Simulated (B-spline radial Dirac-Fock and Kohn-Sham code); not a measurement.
**Atomic SCF run for Hs**

ΔSCF core binding energies without Breit or QED terms, calculated with a radial atomic solver. Keys: rel is the Hamiltonian (dirac, or spin-free x2c and nr, where L3 and M5 stand for the whole 2p and 3d shells), method is hf or an exchange,correlation pair (spin-unpolarised, also for the hole states), nuc the nuclear model, radius_factor scales its radius, rmax is the box in bohr, h the logarithmic mesh step, order the B-spline order, points the quadrature points per cell, c_factor scales the speed of light, and damp, ndamp, maxit and tol steer the iteration. The run stops when the commutator error falls below 10·tol·max(1, Z/10), or the numerical noise floor, and the energy has settled to about 1e-8 Ha; the virial ratio is −V/T.

Input (task.json):

```json
{"items": [{"Z": 108, "q": 0, "cfg": [[1, 0, 2], [2, 0, 2], [2, 1, 6], [3, 0, 2], [3, 1, 6], [3, 2, 10], [4, 0, 2], [4, 1, 6], [4, 2, 10], [4, 3, 14], [5, 0, 2], [5, 1, 6], [5, 2, 10], [5, 3, 14], [6, 0, 2], [6, 1, 6], [6, 2, 6], [7, 0, 2]], "A": 269, "rrms": 5.9666, "do": "settings", "holes": ["K", "L3", "M5"],
  "settings": [{"rel": "dirac", "method": "hf", "nuc": "fermi", "radius_factor": 1.0, "rmax": 45.0, "h": 0.3, "order": 8, "points": 10, "c_factor": 0.5605, "maxit": 71, "damp": 0.5, "ndamp": 3, "tol": 1e-08}]}]}
```

Command: `python xray2_run.py task.json out`

Ground-state iterations:

```
iter   energy (Ha)        error
   1   -50533.15590315  1.95e+01
   2   -50452.53272061  3.31e+00
   3   -50680.48187469  8.90e-01
   4   -50695.08068191  3.77e-01
   5   -50689.04672366  2.99e-01
   6   -50694.48063403  2.69e-01
   7   -50696.24886503  9.38e-02
   8   -50696.59746105  2.25e-02
   9   -50696.61944253  7.89e-03
  10   -50696.62111920  8.23e-04
  11   -50696.62117955  1.40e-04
  12   -50696.62118125  2.62e-05
  13   -50696.62118130  6.99e-06
  14   -50696.62118130  1.74e-06
  15   -50696.62118130  1.66e-07
```

The ground state converged in 15 iterations, with total energy -50696.62118 Ha, virial ratio 1.34858 and highest orbital energy -5.22 eV. ΔSCF binding energies: K (1s) 177913.5 eV, L3 (2p3/2) 26905.1 eV, M5 (3d5/2) 5282.6 eV.

Q: One setting is unsound. Which, and why?

A: c_factor makes c so small that Zα exceeds 1, so any numbers that come out have no meaning. With the default settings (Dirac Hartree-Fock): The ground state converged in 11 iterations, with total energy -42837.59218 Ha, virial ratio 1.72912 and highest orbital energy -8.71 eV. ΔSCF binding energies: K (1s) 174355.0 eV, L3 (2p3/2) 25095.8 eV, M5 (3d5/2) 5598.0 eV.
